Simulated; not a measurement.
A set of 12 reactions (ligand exchange), with CCSD(T)/CBS values in kJ/mol:

```json
{"reaction": "`[SiH3]BCl` + CH₃OH → `COBCl` + SiH₄", "ΔE": "-167.4"}
{"reaction": "`N[SiH2]OCO` + `NCN` → `NCN[SiH2]N` + `OCO`", "ΔE": "39.8"}
{"reaction": "`F/C=[CH]/[AlH2]` + `C[Si](O)(F)Cl` → `C[Si](F)(Cl)[O][AlH2]` + `C=CF`", "ΔE": "-142.2"}
{"reaction": "`[CH3][GeH]([Cl])[CH]=O` + H₂Se → `[CH3][GeH]([Cl])[SeH]` + `C=O`", "ΔE": "-83.3"}
{"reaction": "`C#C[CH](O)[GeH3]` + `NB(O)F` → `NB(F)[O][GeH3]` + `C#CCO`", "ΔE": "-56.7"}
{"reaction": "`PBS` + H₂S → `SBS` + PH₃", "ΔE": "-53.8"}
{"reaction": "`CSB[SiH3]` + H–F → `FB[SiH3]` + CH₃SH", "ΔE": "-12.6"}
{"reaction": "`[CH3][Al]([OH])[OH]` + NH₃ → `[CH3][Al]([NH2])[OH]` + H₂O", "ΔE": "47.0"}
{"reaction": "`[AlH2][SeH]` + `OC[SiH2][SiH3]` → `[AlH2][O]C[SiH2][SiH3]` + H₂Se", "ΔE": "-11.0"}
{"reaction": "`N[CH2][GaH][OH]` + `[NH2][InH2]` → `[OH][GaH][NH][InH2]` + CH₃NH₂", "ΔE": "-89.9"}
{"reaction": "`N#CB(Cl)Cl` + NH₃ → `NB(Cl)Cl` + `C#N`", "ΔE": "-92.5"}
{"reaction": "`[CH3][Zn][CH2]O` + `C[Si](C)(C)O` → `[CH3][Zn][O][Si](C)(C)C` + CH₃OH", "ΔE": "-119.7"}
```

Isolated molecules relaxed with PBE0-D4/def2-TZVP; ΔE leaves out vibrations. CCSD(T)/CBS is the MP2 limit (def2-TZVPP, def2-QZVPP) plus CCSD(T) − MP2 in def2-TZVPP, frozen cores. This one scheme is used for every species. Functionals use def2-TZVPP. B3LYP here is the variant with VWN-RPA as its local correlation; programs differ in this. Elements past krypton have def2 core potentials. For Ga, Ge, In, Se outer-core shells are correlated without core-valence functions, which leaves a few kJ/mol of doubt a bond. Scalar relativity is left out up to krypton. One conformer a species, not always the lowest.

Give the mean, mean absolute and largest difference (level minus CCSD(T)/CBS, kJ/mol) for: PBE-D4, r2SCAN-D4, PBE0-D4, B3LYP-D4, ωB97M-V, PBE, HF/def2-TZVPP, MP2/def2-TZVPP, SCS-MP2/def2-TZVPP, CCSD/def2-TZVPP, CCSD(T)/def2-TZVPP, SCS-MP2/def2-QZVPP, MP2/CBS(def2), CCSD/CBS(def2). (Best estimate.)

Computed: 
```json
{"level": "PBE-D4", "mean": "7.7", "mean absolute": "8.7", "largest": "19.4"}
{"level": "r2SCAN-D4", "mean": "2.2", "mean absolute": "3.5", "largest": "7.7"}
{"level": "PBE0-D4", "mean": "4.2", "mean absolute": "5.0", "largest": "11.7"}
{"level": "B3LYP-D4", "mean": "-0.6", "mean absolute": "4.5", "largest": "-10.1"}
{"level": "ωB97M-V", "mean": "0.0", "mean absolute": "5.0", "largest": "-10.9"}
{"level": "PBE", "mean": "7.9", "mean absolute": "8.9", "largest": "22.1"}
{"level": "HF/def2-TZVPP", "mean": "-10.8", "mean absolute": "13.3", "largest": "-42.0"}
{"level": "MP2/def2-TZVPP", "mean": "-1.7", "mean absolute": "3.5", "largest": "-9.8"}
{"level": "SCS-MP2/def2-TZVPP", "mean": "-3.8", "mean absolute": "5.2", "largest": "-9.7"}
{"level": "CCSD/def2-TZVPP", "mean": "-2.4", "mean absolute": "3.6", "largest": "-11.6"}
{"level": "CCSD(T)/def2-TZVPP", "mean": "-0.8", "mean absolute": "2.5", "largest": "-4.6"}
{"level": "SCS-MP2/def2-QZVPP", "mean": "-3.6", "mean absolute": "4.5", "largest": "-8.0"}
{"level": "MP2/CBS(def2)", "mean": "-0.8", "mean absolute": "3.0", "largest": "8.2"}
{"level": "CCSD/CBS(def2)", "mean": "-1.6", "mean absolute": "1.8", "largest": "-7.0"}
```

The largest T1 diagnostic in the set is 0.016, for `[NH2][InH2]` (customary mark 0.02).

CCSD(T)/CBS is a level of theory with its own doubt, and the functionals carry their triple-zeta basis error, so these figures describe this set and don't rank the functionals.

Wall-clock times of runs on species here (2 to 19 atoms): PBE-D4/def2-TZVPP single point (45 runs), 0.2 to 8 s each on 2 to 4 threads, plus one NVIDIA H100 GPU for one of the runs; B3LYP-D4/def2-TZVPP single point (45 runs), 0.25 to 15 s each on 2 to 4 threads, plus one NVIDIA H100 GPU for one of the runs; B97M-V/def2-TZVPP single point (34 runs), 0.45 to 19 s each on 2 to 4 threads, plus one NVIDIA H100 GPU for one of the runs; wB97M-V/def2-TZVPP single point (45 runs), 0.55 to 30 s each on 2 to 4 threads, plus one NVIDIA H100 GPU for one of the runs; PBE0-D4/def2-TZVP relaxation (45 runs), 0.6 s to 4.5 min each on 2 to 4 threads, plus one NVIDIA H100 GPU for 2 of the runs; PBE0-D4/def2-TZVP vibrational analysis (33 runs), 0.8 s to 3.2 min each on 2 to 4 threads, plus one NVIDIA H100 GPU for one of the runs. They ran on various AMD EPYC, Arm Neoverse and Intel Xeon processors (where recorded). Some hosts and some GPUs were shared, so the times are rough. The program was a development build.
